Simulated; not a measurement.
Reaction (substitution at a C–B bond): `C=C(O)B(O)O` + `FCS` → `C=C(O)SCF` + `OBO`

Calculated with an electronic-structure code (gas phase, PBE0-D4/def2-TZVP geometries, no zero-point term in ΔE). CCSD(T)/CBS is the MP2 limit (def2-TZVPP, def2-QZVPP) plus CCSD(T) − MP2 in def2-TZVPP, frozen cores. This one scheme is used for every species. Functionals use def2-TZVPP. Each species was taken in one conformer, which may not be the lowest.

`C=C(O)B(O)O`:

```xyz
11

C     0.560   -0.566    1.453
C    -0.156    0.072    0.531
O    -1.230    0.875    0.815
B     0.120    0.001   -1.015
O    -0.670    0.690   -1.882
O     1.151   -0.752   -1.478
H     0.345   -0.498    2.516
H     1.394   -1.181    1.144
H    -1.376    0.901    1.766
H    -1.356    1.176   -1.415
H     1.219   -0.717   -2.436
```

`FCS`:

Z-matrix (Å, degrees):
```
C
S 1 1.789
F 1 1.375 2 113.1
H 1 1.090 2 110.8 3 121.5
H 1 1.092 2 106.3 3 -118.9
H 2 1.342 1 96.6 3 -76.4
```

`C=C(O)SCF`:

```xyz
11

C     1.239    0.920   -1.444
C     0.702    0.060   -0.584
O     0.371   -1.199   -0.944
S     0.456    0.504    1.107
C    -1.206   -0.107    1.350
F    -1.242   -1.487    1.493
H     1.416    1.944   -1.154
H     1.503    0.597   -2.443
H     0.182   -1.727   -0.159
H    -1.843    0.155    0.505
H    -1.579    0.340    2.273
```

`OBO`:

```xyz
6

O     0.648    0.507    0.720
B    -0.350   -0.010   -0.052
O    -0.035   -0.839   -1.075
H     0.327    1.081    1.416
H    -1.504    0.243    0.142
H     0.914   -0.982   -1.150
```

```tsv
level	ΔE (kJ/mol)
ωB97M-V	47.0
PBE	41.1
MP2/def2-QZVPP	41.8
MP2/CBS(def2)	41.1
```

**Question.** What does CCSD(T)/CBS give? (Best estimate.)

**Answer.** The calculation gave: +47.5 kJ/mol. The listed levels differ from it by -0.5, -6.4, -5.7, -6.4 kJ/mol.

Largest T1 diagnostic among the species: 0.013.

The D4 term adds −3.3 kJ/mol with B3LYP and −1.7 kJ/mol with PBE0; it sums over pairs of atoms, weighted by their polarisabilities, and B3LYP, whose exchange is more repulsive, gets the larger term. In def2-TZVPP, CCSD(T) changes the Hartree–Fock value by −11.7 kJ/mol (the triples alone add −4.3 kJ/mol) and MP2 changes it by −18.1 kJ/mol. From PBE to PBE0 (25 % exact exchange), in def2-TZVPP and without D4, ΔE moves by +5.4 kJ/mol.

B3LYP here is the variant with VWN-RPA as its local correlation; programs differ in this.

CCSD(T)/CBS has its own doubt, a few kJ/mol and more with outer-core shells, so smaller differences from it don't rank the levels.

Wall-clock times of runs on species here (6 to 11 atoms): PBE0-D4/def2-TZVPP single point (4 runs), 1.4 to 4.9 s each; B97M-V/def2-TZVPP single point (2 runs), 4.9 to 7 s each; MP2/def2-QZVPP single point (3 runs), 7 to 19 s each; PBE0-D4/def2-TZVP relaxation (4 runs), 13 to 26 s each; CCSD(T)/def2-TZVPP single point (4 runs), 14 s to 2.7 min each; PBE0-D4/def2-TZVP vibrational analysis (2 runs), 38 s to 2.1 min each. They ran on 2 to 4 threads of various AMD EPYC, Arm Neoverse and Intel Xeon processors (where recorded). Some hosts were shared, so the times are rough. The program was a development build.
